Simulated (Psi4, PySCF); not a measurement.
Approach curve of the dimer C2H6 ··· CH3F (SMILES CC and CF). Monomers: optimised at B3LYP-D3(BJ) (def2-TZVP), held rigid. Orientation: a random orientation, not optimised. Only R, the distance of the centres of mass, is varied, so the lowest point isn't the relaxed dimer.

Geometry at R = 4.79 Å (first 8 atoms: monomer A):
```
13

C      0.7614     0.0514     0.0045
C     -0.7614    -0.0514    -0.0045
H      1.0886     1.0887     0.1002
H      1.1915    -0.3460    -0.9170
H      1.1921    -0.5081     0.8372
H     -1.1921     0.5083    -0.8370
H     -1.1915     0.3457     0.9171
H     -1.0886    -1.0886    -0.1005
C      1.6906    -2.3078     3.2969
F      2.9884    -2.0829     3.7392
H      1.2482    -1.3545     3.0047
H      1.7230    -2.9843     2.4419
H      1.1153    -2.7554     4.1083
```

- RKS-B3LYP/LANL2DZ = restricted B3LYP/LANL2DZ, no counterpoise correction (PySCF)
- RKS-B3LYP/6-31G* = restricted B3LYP/6-31G*, spherical d, no counterpoise correction run with PySCF 2.14.0
- SAPT0/jun-cc-pVDZ, frozen core (Psi4)

Interaction energies in kcal/mol:

```json
[
 {"R / Å": "4.18", "RKS-B3LYP/LANL2DZ": "1.86", "RKS-B3LYP/6-31G*": "2.26"},
 {"R / Å": "4.41", "RKS-B3LYP/LANL2DZ": "0.65", "RKS-B3LYP/6-31G*": "0.95"},
 {"R / Å": "4.57", "RKS-B3LYP/LANL2DZ": "0.24", "RKS-B3LYP/6-31G*": "0.47"},
 {"R / Å": "4.79", "RKS-B3LYP/LANL2DZ": "-0.01", "RKS-B3LYP/6-31G*": "0.14"},
 {"R / Å": "5.02", "RKS-B3LYP/LANL2DZ": "-0.07", "RKS-B3LYP/6-31G*": "0.01"},
 {"R / Å": "5.16", "RKS-B3LYP/LANL2DZ": "-0.07", "RKS-B3LYP/6-31G*": "-0.02"},
 {"R / Å": "5.51", "RKS-B3LYP/LANL2DZ": "-0.03", "RKS-B3LYP/6-31G*": "-0.02"},
 {"R / Å": "5.81", "RKS-B3LYP/LANL2DZ": "0.00", "RKS-B3LYP/6-31G*": "-0.01"},
 {"R / Å": "6.25", "RKS-B3LYP/LANL2DZ": "0.02", "RKS-B3LYP/6-31G*": "0.01"},
 {"R / Å": "7.01", "RKS-B3LYP/LANL2DZ": "0.01", "RKS-B3LYP/6-31G*": "0.01"},
 {"R / Å": "7.95", "RKS-B3LYP/LANL2DZ": "0.01", "RKS-B3LYP/6-31G*": "0.01"},
 {"R / Å": "9.26", "RKS-B3LYP/LANL2DZ": "0.00", "RKS-B3LYP/6-31G*": "0.00"}
]
```

What does SAPT0/jun-cc-pVDZ give at the same points?

4.18: 1.87; 4.41: 0.73; 4.57: 0.31; 4.79: 0.02; 5.02: -0.10; 5.16: -0.12; 5.51: -0.12; 5.81: -0.09; 6.25: -0.06; 7.01: -0.02; 7.95: -0.01; 9.26: 0.00 (kcal/mol).
